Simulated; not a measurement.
Input (PBE0/6-31G*):

Input:
```yaml
crystal:
  periodic: [false, false, false]
  atoms:
    - {symbol: B, position_ang: [0.00000000, 0.00000000, 0.00000000]}
    - {symbol: H, position_ang: [0.00000000, 0.00000000, 1.17438077]}
    - {symbol: H, position_ang: [-0.00000000, -0.00000000, -1.17438077]}
basis:
  gaussian:
    orbitals: 6-31G*
hamiltonian:
  xc: {name: PBE0}
total_charge: 1
```

End of the output:

```
integrals: 0.00 GiB planned
203 factors; integrals over basis functions are off by at most 5.4e-4 eV
mean field: 0.04 GiB planned
mean field evaluation 1: about -695.9576 eV, gradient 6.2e0 eV
mean field evaluation 2: about -696.0936 eV, gradient 9.2e-1 eV
mean field evaluation 4: about -696.0910 eV, gradient 2.2e-1 eV
mean field evaluation 8: about -696.0911 eV, gradient 4.5e-5 eV
mean field -696.09110913 eV, -25.5808764331 hartree, gradient 4.4e-5 eV, S^2 0.000000; 0 other end points of the search recorded, 0 dependent functions left out
reference -696.09112055 eV, -25.5808768526 hartree; 3, 3 occupied and 16, 16 virtual orbitals, 203 factors
Total energy: -696.09112055 eV, -25.5808768526 hartree
```
